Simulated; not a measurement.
One change: `[CH3][V]([NH2])(=[O])[F]` becomes `[CH3][Ta]([NH2])(=[O])[F]`.

PBE0-D4/def2-TZVP geometries, multiplicity 1. Each molecule was computed in one conformer, which needn't be the lowest.

Elements past krypton have def2 core potentials. Scalar relativity is left out up to krypton.

| property | `[CH3][V]([NH2])(=[O])[F]` |
| --- | --- |
| size of the dipole moment (ωB97M-V/def2-TZVPP) / D | 3.23 |
| HOMO–LUMO gap (PBE0/def2-TZVPP) / eV | 6.06 |
| LUMO energy (B3LYP/def2-TZVPP) / eV | -2.75 |
| HOMO–LUMO gap (ωB97M-V/def2-TZVPP) / eV | 10.76 |
| HOMO energy (PBE/def2-TZVPP) / eV | -7.02 |
| size of the dipole moment (B3LYP/def2-TZVPP) / D | 3.28 |

Task: Give the same properties after the change, and the shifts. (An estimate is asked.)

Result: the program gave:
```tsv
property	`[CH3][Ta]([NH2])(=[O])[F]`	shift
size of the dipole moment (ωB97M-V/def2-TZVPP) / D	3.74	0.51
HOMO–LUMO gap (PBE0/def2-TZVPP) / eV	7.27	1.21
LUMO energy (B3LYP/def2-TZVPP) / eV	-1.31	1.44
HOMO–LUMO gap (ωB97M-V/def2-TZVPP) / eV	11.58	0.82
HOMO energy (PBE/def2-TZVPP) / eV	-6.91	0.11
size of the dipole moment (B3LYP/def2-TZVPP) / D	3.72	0.44
```

With PBE0 the HOMO rises by 0.18 eV and the LUMO rises by 1.39 eV, so the gap widens by about 1.21 eV. PBE moves the HOMO by 0.11 eV and ωB97M-V by 0.17 eV. Dipoles are sizes alone; their direction can turn.

B3LYP here is the variant with VWN-RPA as its local correlation; programs differ in this.

Positive LUMOs are unbound, so they and the gaps depend on the basis.

Wall times of runs on species here (10 atoms): PBE0-D4/def2-TZVPP single point (2 runs), 2.7 to 4.1 s each; B97M-V/def2-TZVPP single point (2 runs), 8.5 to 13 s each; wB97M-V/def2-TZVPP single point (2 runs), 12 to 16 s each; PBE0-D4/def2-TZVP relaxation (2 runs), 23 to 28 s each; PBE0-D4/def2-TZVP vibrational analysis (2 runs), 2 to 2.7 min each. They ran on 4 threads of Arm Neoverse V1 (where recorded). Some hosts were shared with other jobs. The program was a development build.
